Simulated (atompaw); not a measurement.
## Building the PAW (atompaw) potential for Pb (PBE, scalar-relativistic).

atompaw 4.2.0.5 was run on this input:

```
Pb 82
GGA-PBE scalarrelativistic loggrid 2001 logderivrange -3 5 201
6 6 5 4 0 0
6 1 2
0 0 0
c
c
c
c
c
v
c
c
c
c
v
c
c
c
c
1
2.95 2.95 2.70 2.40
y
3.45
n
y
0.2
n
custom polynom2 7 10 vanderbiltortho sinc
2 0 vpsmatchnc
1.95
1.95
2.95
2.95
PWSCFOUT
UPFDX 0.0125d0 UPFXMIN -7.d0 UPFZMESH 82.d0
END
```

Command:

```bash
atompaw < Pb.input > Pb.log
```

Resulting log (summary file):

```
[... start of the log left out ...]
   6  1      2.0000000E+00 -2.5707858E-01

 Total energy
   Total                    :   -41763.81682697319775
   Valence                  :     -776.73390906606710

 PAW parameters:
       lmax =            1
         rc =    2.9586085914080780
        irc =         1522
   rc_shape =    2.9586085914080780
    rc_vloc =    2.7053428713267871
    rc_core =    2.4065696102938485
   Vloc: VPS match (norm-conservation) with l= 2;e=   0.0000E+00
   Projector type: improved polynomial pseudization + Vanderbilt ortho.
   Sinc^2 compensation charge shape zeroed at rc

 Number of basis functions     4
 No.   n  nodes  l      Energy         Cp coeff         Occ
  1    6    5    0   -0.8849420E+00 -0.4305895E+00  0.2000000E+01
  2  999    6    0    0.3450000E+01  0.4016444E+00  0.0000000E+00
  3    6    4    1   -0.2570786E+00  0.2630042E+03  0.2000000E+01
  4  999    5    1    0.2000000E+00  0.4337538E+02  0.0000000E+00

 Eigenvalues of overlap operator (in the basis of projectors):
    1       -6.11673773E+01
    2        1.19403943E+00
    3        2.38325919E+00
    4        1.31774105E+03

The overlap operator has at least one negative eigenvalue!
It might be not positive definite...
Program is stopping.
This probably means that your projectors are too similar
or that your PAW basis is incomplete.
Advice: try to change your input parameters (f.i. : reference energies).
```

The run stopped because the overlap operator built from these waves and projectors is not positive definite.

The run took about 26 s on one core of a shared server CPU.
